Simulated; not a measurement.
Species: Pd3+. Configuration: [Kr] 4d7 (the NIST ground configuration).

All-electron calculation, scalar-relativistic Kohn-Sham, exchange-only B88, spin-polarised, spherical densities, finite nucleus; open shells are filled with parallel spins first (spin-orbit coupling, left out, can overturn this in heavy ions); Fermi nuclear charge, rms radius 4.5318 fm. Program: a radial shooting solver on a logarithmic mesh with Libxc functionals.

Energy parts (eV):
| part | energy |
|---|---|
| total | -137196.410 |
| kinetic | 142365.020 |
| electron-nucleus | -329876.852 |
| Hartree | 54151.500 |
| exchange | -3836.078 |

Orbitals (lengths in bohr, moments of r in powers of bohr):
orbital,occ.,eigenvalue (eV),<1/r>
1s up,1,-24209.71,48.24
1s down,1,-24209.72,48.24
2s up,1,-3569.591,10.94
2s down,1,-3569.011,10.94
2p up,3,-3204.871,10.58
2p down,3,-3204.431,10.58
3s up,1,-676.3362,3.826
3s down,1,-676.0241,3.826
3p up,3,-556.5132,3.645
3p down,3,-556.1578,3.645
3d up,5,-366.1610,3.419
3d down,5,-365.6187,3.419
4s up,1,-125.8822,1.466
4s down,1,-123.2562,1.471
4p up,3,-91.3002,1.321
4p down,3,-88.5716,1.325
4d up,5,-41.5757,1.015
4d down,2,-38.8838,1.009

The highest occupied level is 4d down at -38.884 eV. The spin density at the nucleus is -2.959 e/bohr^3 (1s -0.057, 2s -1.150, 3s 0.372, 4s -2.124). The electron density at the nucleus is 1.361e+05 e/bohr^3 (large components only). For comparison, the ionisation energy in NIST's Atomic Spectra Database is 46 eV (theoretical). In exact Kohn-Sham theory the highest level is minus the ionisation energy, but local and semilocal functionals leave it too shallow, through self-interaction and a potential that decays too fast; potentials with the right tail come closer. Spin moment in Bohr magnetons: 3. Summed over all electrons, <r^2> = 26.38 bohr^2, which gives a Langevin (diamagnetic) susceptibility term of -20.9 x 10^-6 cm^3/mol.

The run behind this needed 0.19 s on one thread (processor not recorded).
